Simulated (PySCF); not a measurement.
# Unknown compound

An unknown has the formula C$_{6}$H$_{4}$N$_{2}$O. Its calculated NMR data are:

¹H NMR (400 MHz, computed): δ 8.06 (d, 1H), 7.38 (d, 1H), 7.28 (m, 1H), 6.91 (m, 1H).

¹³C{¹H} NMR (computed): δ 167.1 (C), 153.9 (CH2), 144.8 (CH), 123.4 (CH), 117.7 (C), 105.3 (C).

Method: shieldings: GIAO PBE0/pcSseg-1, coordinates at the GFN2-xTB level, in PySCF 2.14 (no solvent model, one conformer, non-relativistic Hamiltonian).

δ = σ(ref) − σ, references computed at the same level: ¹H and ¹³C vs TMS.

Q: Which of these isomers gave the spectra?
A. C=Nc1occc1C#N
B. N#Cc1cc(O)ccn1
C. C#CC(=O)/N=C(/C)C#N

A: A. 

The formula gives 6 degrees of unsaturation (1 ring in the answer). 6 carbon signals for 6 carbons: no two carbons are equivalent. Carbon types of the structure: 3 × C, 2 × CH, 1 × CH2, which accounts for all hydrogens. δC 167.1: aromatic carbon bearing nitrogen; σ withdrawal by the attached heteroatom moves it downfield of the ring CH carbons. δC 144.8: aromatic CH next to the ring oxygen. δC 123.4: aromatic CH. δC 117.7: nitrile carbon; typical of a nitrile. δC 105.3: substituted aromatic carbon.

The others: N#Cc1cc(O)ccn1 would give 3 signals for carbon-bound and other non-exchanging H, not 4; C#CC(=O)/N=C(/C)C#N would give 2 signals for carbon-bound and other non-exchanging H, not 4.

Shifts are as computed. Against solution values, carbons near 30 ppm lie about +3 ppm off and those near 130 ppm about +5 ppm. Of 1211 compounds with measured shifts, 218 miss one by over three times the rms of a fit or turn the order of signals round; such compounds aren't used in these exercises. No couplings were computed; multiplicities are counted from neighbouring protons, with m where these are inequivalent, close in shift, in a saturated or five-membered ring or joined by F or P, and br s for small geminal =CH2 splittings.

Time and hardware: 3 timed runs behind this (PBE0/pcSseg-1 NMR shielding; inputs of 13 atoms) needed 22 to 99 s of wall time each, on one thread of various Arm Neoverse and Intel Xeon processors. The hosts were shared, so the times are rough.
